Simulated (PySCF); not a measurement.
Isomers of C6H9N, one conformer each. Method used: core-valence-separated Tamm–Dancoff BHandHLYP/aug-pcX-1 (pcseg-1 on H) in PySCF, non-relativistic, gas phase, PBE0-D3(BJ)/def2-SVP geometry. BHandHLYP without relativity tends to put these K edges a few eV too low, so spacings mean more than positions.

P. `C=C1C[C@@H]1/C=N/C`
Q. `N[C@H]1C=CC=CC1`
R. `Cc1ccc(C)[nH]1`
S. `CC1=CC=CN1C`
T. `C=CC(=C)/C=N\C`
U. `N[C@@H]1C=C[C@H]2C[C@@H]12`

Main lines, eV (oscillator strength):
1. C K: 282.2 (0.057), 282.3 (0.057), 282.7 (0.101), 285.5 (0.018), 285.8 (0.020); N K: 399.2 (0.013), 400.0 (0.007), 400.1 (0.033), 401.2 (0.008), 401.7 (0.005)
2. C K: 283.9 (0.110), 284.4 (0.128), 285.4 (0.025), 285.5 (0.014), 286.1 (0.048); N K: 400.2 (0.037), 400.5 (0.021), 402.6 (0.006), 402.9 (0.004)
3. C K: 283.8 (0.050), 284.0 (0.062), 284.3 (0.059), 284.4 (0.066), 285.4 (0.012); N K: 400.2 (0.039), 402.5 (0.009), 403.4 (0.005)
4. C K: 282.1 (0.057), 282.2 (0.059), 282.7 (0.014), 282.8 (0.092), 283.0 (0.066); N K: 396.1 (0.061)
5. C K: 282.7 (0.057), 282.9 (0.061), 283.2 (0.067), 285.8 (0.008), 285.9 (0.007); N K: 396.3 (0.059), 401.4 (0.006)
6. C K: 282.6 (0.057), 282.8 (0.063), 285.6 (0.017), 285.7 (0.018), 285.7 (0.008); N K: 399.2 (0.013), 400.1 (0.030), 400.6 (0.013), 401.1 (0.006), 401.7 (0.008)
Listed: the first five lines at most of each edge with a tenth or more of its strongest line's intensity; roots within 0.03 eV on the same or equivalent atoms are summed. Only the lowest roots were sought, and the top ones are left out.

Task: Which spectrum belongs to which isomer?

Result: 1 = Q, 2 = R, 3 = S, 4 = T, 5 = P, 6 = U.
- P: first C line listed at 282.7 eV, hole on the terminal =CH2 carbon (1s→π*); first N line listed at 396.3 eV, hole on the imine nitrogen.
- Q: first C line listed at 282.2 eV, hole on the alkene CH carbon (1s→π*); first N line listed at 399.2 eV, hole on the primary amine nitrogen.
- R: first C line listed at 283.9 eV, hole on the aromatic CH carbon; first N line listed at 400.2 eV, hole on the pyrrole-type nitrogen (1s→π*).
- S: first C line listed at 283.8 eV, hole on the aromatic CH carbon (1s→π*); first N line listed at 400.2 eV, hole on the pyrrole-type nitrogen (1s→π*).
- T: first C line listed at 282.1 eV, hole on the terminal =CH2 carbon (1s→π*); first N line listed at 396.1 eV, hole on the imine nitrogen.
- U: first C line listed at 282.6 eV, hole on the alkene CH carbon (1s→π*); first N line listed at 399.2 eV, hole on the primary amine nitrogen.

Task: What are the ground-state energies of the isomers at BHandHLYP/aug-pcX-1 (pcseg-1 on H), relative to the lowest?

Result: P 241.2, Q 96.9, R 0.0, S 30.4, T 184.6, U 145.6 kJ/mol (electronic energies on these geometries, no dispersion or zero-point terms).

Run times: 6 timed runs behind this (inputs of 16 atoms) took 52 to 95 s of wall time each (median 69 s), on one thread (processor not recorded).
